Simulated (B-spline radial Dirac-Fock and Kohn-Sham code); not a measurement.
Cm⁶⁺: non-radiative channels of the L1 vacancy

System: Cm⁶⁺ in the configuration [Rn] 5f4, inside a Watson sphere of charge -6 and radius 1.8 Å (a model of the Madelung potential; inside it an electron's potential energy is raised by 48.0 eV).

These are calculated numbers from a radial B-spline solver; the model is one-electron (LDA, Dirac) transition rates at Dirac-Fock energies. Kinetic energies are configuration averages from the vacuum level; the two-hole energies are estimated from single-hole states.

```
transition  kinetic energy (eV)  width (meV)  share (%)
   L1-L2N6                293.3          197        1.4
   L1-L2N7                308.2          264        1.9
   L1-L3M3                538.1          432        3.1
   L1-L3M4               1135.2         3410       24.7
   L1-L3M5               1362.9         4090       29.6
   L1-L3N1               3759.3          252        1.8
   L1-L3N4               4530.5          544        3.9
   L1-L3N5               4587.5          636        4.6
   L1-L3N6               4974.7          342        2.5
   L1-L3N7               4989.7          406        2.9
   L1-L3O5               5374.8          128        0.9
   L1-M1M2              12097.5          181        1.3
   L1-M1M3              13205.6          251        1.8
   L1-M1M4              13806.5          182        1.3
   L1-M1M5              14023.8          212        1.5
   L1-M4M5              16131.5          284        2.1
```

Coster-Kronig rates are the weakest part of this model and often come out 1.5 to 2.5 times too large. The listed channels hold 86 % of the non-radiative rate. Summed by principal shells, of 13.8 eV in all: LLM 57.4 %, LLN 20.7 %, LMM 10.3 %, LLO 4.6 %, LMN 4.6 %, LMO 1.0 %.
